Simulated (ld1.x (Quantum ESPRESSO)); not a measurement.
# What the settings do to the TM potential of Po (Z = 84)

Base potential:

Po, norm-conserving Troullier–Martins (Kleinman–Bylander form), made with ld1.x (Quantum ESPRESSO) 7.5 (BLYP, scalar-relativistic). Core [Xe] 4f14 5d10, reference 6s2 6p3.5 (charge +0.5). Waves: 6p (bound): rc 1.15 bohr; 6d channel at -0.05 Ry: rc 1.40 bohr; 6s (bound): rc 1.40 bohr. Local part: the s channel. Core correction: a·sin(br)/r model core, default radius (core density twice the valence density).

All-electron outer shells of the reference configuration (BLYP, scalar-relativistic, ld1.x):

```json
{"shell": "6s", "level (eV)": "-20.69", "outermost node (bohr)": "0.96", "outermost maximum (bohr)": "1.79"}
{"shell": "6p", "level (eV)": "-9.04", "outermost node (bohr)": "1.11", "outermost maximum (bohr)": "2.27"}
```

Cutoffs, loose and tight: the cutoffs (Ry, on a coarse ladder) from which the occupation-weighted sum of valence levels, in a spherical-Bessel basis at the reference potential, stays within 10 and 1 mRy of its value at 400 Ry. They do not see the model core or the augmentation charge, which bear on the density cutoff. Test errors are all-electron minus pseudo excitation energies from the reference, over the configurations 6s2 6p4; 6s2 6p3; 6s2 6p2; 6s2 6p0; 6s1 6p5; 6s1 6p4; 6s2 6p4.3. A dash means not determined; rows that change the core or the reference have their own tests. The largest error is taken over the tests solved by every variant that gives reliable tests at all: 6s2 6p0; 6s2 6p2; 6s2 6p3.

A true bound ghost makes a file unfit for plane-wave use even where its test errors are small: the radial tests pick states by their node count and pass the ghost by.

Cutoffs are not given where the Bessel-basis levels miss the radial ones by over 6 mRy, ghosts where they miss by over 20 mRy; a channel whose overlap is not positive is not tested.

The default core radius of the base comes out at 1.66 bohr.

| change | outcome | cutoff, loose | cutoff, tight | bound ghosts | largest test error (meV) |
| --- | --- | --- | --- | --- | --- |
| base | generated | – | – | not determined | -398 |
| wave 6d channel at -0.05 Ry: rc 1.40 bohr becomes 6d channel at 5.83 Ry: rc 1.40 bohr | generated | – | – | not determined | -398 |
| functional LDA (PZ) | failed: run_pseudo: Errors in PS-KS equation | – | – | – | – |
| reference 6s2 6p3 | generated | – | – | not determined | -261 over the solved tests; 4 of 7 tests not solved or not reliable (1 of them converged, to errors over 20 eV) |
| wave 6s (bound): rc 1.40 bohr becomes 6s (bound): rc 1.42 bohr | generated | – | – | not determined | -398 |
| wave 6d channel at -0.05 Ry: rc 1.40 bohr becomes 6d channel at -0.05 Ry: rc 2.14 bohr | generated | – | – | not determined | -398 |
| core correction a·sin(br)/r model core inside 0.72 bohr | generated | – | – | not determined | no test is counted, since the test run did not reproduce the reference configuration |
| local potential the p channel | failed: run_pseudo: Errors in PS-KS equation | – | – | – | – |

(1) What comes out with this change to the base: all radii but the core radius scaled by about 1.34 (s 1.88, p 1.54, d 1.88 bohr)?

(2) What comes out with this change to the base: wave 6p (bound): rc 1.15 bohr becomes 6p (bound): rc 1.52 bohr?

Results:

(1) outcome: generated; cutoff, loose: 110 Ry; cutoff, tight: 160 Ry; bound ghosts: p, d; largest test error (meV): -443.

(2) outcome: generated; cutoff, loose: 140 Ry; cutoff, tight: 200 Ry; bound ghosts: p, d; largest test error (meV): -337.

Run times: 10 timed runs behind this (2 unconverged or failed) lasted 0.86 to 13 s of wall time each (median 6.5 s), on one thread (processor not recorded).
